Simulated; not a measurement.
Reactions of `B[SiH2][CH2][InH2]`.

Gas-phase electronic energies from the program, PBE0-D4/def2-TZVP geometries. CCSD(T)/CBS is the MP2 limit (def2-TZVPP, def2-QZVPP) plus CCSD(T) − MP2 in def2-TZVPP, frozen cores. This one scheme is used for every species. DFT in def2-TZVPP. def2 core potentials past Kr. For Br, Ge, In, Se outer-core shells are correlated without core-valence functions, which leaves a few kJ/mol of doubt a bond. Scalar relativity is left out up to krypton. Each species was taken in one conformer, which may not be the lowest.

```
                                                                               reaction  PBE-D4 (kcal/mol)  r2SCAN-D4 (kcal/mol)  HF/CBS(def2) (kcal/mol)  PBE0-D4 (kcal/mol)  CCSD(T)/CBS(def2) (kcal/mol)
                            `B[SiH2][CH2][InH2]` + `OBF` → `B[SiH2]OBF` + `[CH3][InH2]`              -14.5                 -16.9                    -25.8               -15.5                         -16.0
          `B[SiH2][CH2][InH2]` + `S[CH2][GeH3]` → `BS[CH2][GeH3]` + `[SiH3][CH2][InH2]`              -32.0                 -32.4                    -31.1               -31.5                         -30.8
               `B[SiH2][CH2][InH2]` + `C[NH][GeH3]` → `C[N]([GeH3])[InH2]` + `B[SiH2]C`               -9.0                  -9.3                     -9.6                -8.1                          -9.7
                                 `B[SiH2][CH2][InH2]` + HBr → `[Br][InH2]` + `B[SiH2]C`              -36.5                 -38.6                    -47.0               -38.0                         -36.2
`B[SiH2][CH2][InH2]` + `[CH3][Zn][CH2]C=O` → `O=C[SiH2][CH2][InH2]` + `B[CH2][Zn][CH3]`              -11.3                 -11.4                    -11.4               -11.0                         -12.1
                           `B[SiH2][CH2][InH2]` + `C[SeH]` → `C[Se][InH2]` + `B[SiH2]C`              -29.9                 -30.4                    -33.9               -30.2                         -28.7
                  `B[SiH2][CH2][InH2]` + `O[SiH2]F` → `BO[SiH2]F` + `[SiH3][CH2][InH2]`              -34.7                 -36.7                    -43.5               -35.6                         -36.5
                              `B[SiH2][CH2][InH2]` + `BO` → `B[SiH2]BO` + `[CH3][InH2]`                2.5                   4.4                      6.0                 4.2                           7.8
```

Largest T1 diagnostic: 0.016, for `B[SiH2]BO`.

Wall-clock times of runs on species here (2 to 12 atoms): PBE-D4/def2-TZVPP single point (21 runs), 0.55 to 10 s each on 2 to 4 threads, plus one NVIDIA H100 GPU for 3 of the runs; r2SCAN-D4/def2-TZVPP single point (21 runs), 1.1 to 18 s each on 2 to 4 threads, plus one NVIDIA H100 GPU for 3 of the runs; CCSD(T)/def2-QZVPP single point (4 runs), 6.5 to 80 s each on 2 to 4 threads; PBE0-D4/def2-TZVP vibrational analysis (16 runs), 3.5 s to 7.5 min each on 2 to 4 threads, plus one NVIDIA H100 GPU for one of the runs. They ran on various AMD EPYC, Arm Neoverse and Intel Xeon processors (where recorded). Some hosts and some GPUs were shared with other jobs. The program was a development build.
